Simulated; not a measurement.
Reactions of `O=CB[SiH3]`.

Calculated with an electronic-structure code (gas phase, PBE0-D4/def2-TZVP geometries, no zero-point term in ΔE). CCSD(T)/CBS is the MP2 limit (def2-TZVPP, def2-QZVPP) plus CCSD(T) − MP2 in def2-TZVPP, frozen cores. This one scheme is used for every species. Functionals use def2-TZVPP. def2 core potentials past Kr. For Te outer-core shells are correlated without core-valence functions, which leaves a few kJ/mol of doubt a bond. Scalar relativity is left out up to krypton. One conformer a species, not always the lowest.

```
                                                               reaction  CCSD(T)/CBS(def2) (kJ/mol)
                `O=CB[SiH3]` + `[F][ZnH]` → `[F][Zn][BH][SiH3]` + `C=O`                           3
              `O=CB[SiH3]` + `CN[SiH2]F` → `CN([SiH3])[SiH2]F` + `BC=O`                           ?
                          `O=CB[SiH3]` + `BSCO` → `BSCB[SiH3]` + `O=CO`                        -122
                        `O=CB[SiH3]` + `C=CF` → `C=C(F)B[SiH3]` + `C=O`                         -29
          `O=CB[SiH3]` + `O[Si](F)(F)F` → `O[Si](F)(F)[SiH3]` + `O=CBF`                          10
`O=CB[SiH3]` + `BC([SiH3])S[SiH3]` → `BC([SiH3])B[SiH3]` + `O=CS[SiH3]`                           ?
                `O=CB[SiH3]` + `C#CC[TeH]` → `O=CB[TeH]` + `C#CC[SiH3]`                        -129
                `O=CB[SiH3]` + `CN[SiH2]O` → `O[SiH2]N[SiH3]` + `CBC=O`                        -159
          `O=CB[SiH3]` + `N=C([SiH3])S` → `N=C([SiH3])S[SiH3]` + `BC=O`                         -59
                                    `O=CB[SiH3]` + H–F → `O=CBF` + SiH₄                           ?
```

(1) Fill in the missing values. (Best estimate.)

Largest T1 diagnostic: 0.021, for `BC=O`.

## Answers

(1) The program gave: `O=CB[SiH3]` + `CN[SiH2]F` → `CN([SiH3])[SiH2]F` + `BC=O`: -60.9 kJ/mol; `O=CB[SiH3]` + `BC([SiH3])S[SiH3]` → `BC([SiH3])B[SiH3]` + `O=CS[SiH3]`: -105.6 kJ/mol; `O=CB[SiH3]` + H–F → `O=CBF` + SiH₄: -148.4 kJ/mol.

Wall times of runs on species here (2 to 15 atoms): PBE0-D4/def2-TZVPP single point (28 runs), 0.15 to 7 s each on 2 to 4 threads; MP2/def2-QZVPP single point (21 runs), 5.5 to 47 s each on 2 to 4 threads; PBE0-D4/def2-TZVP relaxation (28 runs), 0.76 s to 5.3 min each on 2 to 4 threads, plus one NVIDIA H100 GPU for one of the runs; PBE0-D4/def2-TZVP vibrational analysis (22 runs), 1.2 s to 5.1 min each on 2 to 4 threads, plus one NVIDIA H100 GPU for one of the runs. They ran on various AMD EPYC, Arm Neoverse and Intel Xeon processors (where recorded). Some hosts and some GPUs were shared with other jobs. The program was a development build.
